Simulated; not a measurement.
Someone proposes this structure and relaxes it. CH6F2Si2 (intended: SMILES FC(F)([SiH3])[SiH3]), bond C2-Si5 stretched by 0.9 A.

```xyz
11

F      0.1104    -2.1130     0.1637
C      0.1912    -0.8842    -0.4622
F      0.1494    -1.0617    -1.8315
Si     1.7952    -0.0515     0.0079
Si    -1.9404     0.6938     0.3277
H      1.8848     1.2560    -0.6592
H      1.8433     0.1363     1.4656
H      2.9241    -0.8937    -0.4139
H     -3.2004     0.0339    -0.0446
H     -1.8580     2.0019    -0.3392
H     -1.8995     0.8822     1.7856
```
Charge 0, spin multiplicity 1.

Level of theory: B3LYP (VWN5)/def2-TZVP, restricted as run.

After 9 energy evaluations the energy has fallen by 177.4 kJ/mol and the intended bonds are there. Against the start: Newly counted as bonds: C2–Si5 (2.77 → 1.93 Å). The end point (C2v): minimum.

Final geometry:
```xyz
11

F     -0.2199    -1.8547     0.2791
C     -0.0896    -0.5968    -0.3162
F     -0.1814    -0.8151    -1.6937
Si     1.6896     0.0446     0.0565
Si    -1.6143     0.4586     0.2102
H      1.8679     1.3471    -0.6228
H      1.8261     0.2181     1.5197
H      2.6559    -0.9527    -0.4502
H     -2.8381    -0.2647    -0.1949
H     -1.5271     1.7724    -0.4653
H     -1.5690     0.6431     1.6777
```

Bonds are judged by distance (1.2 times the sum of covalent radii, 1.32 for bridging hydrogen, 1.5 where pieces are held stiffly; atoms across a flat four-ring of two O, N, S or halogen bridges, and doubly bridged s-block atoms, are not joined).
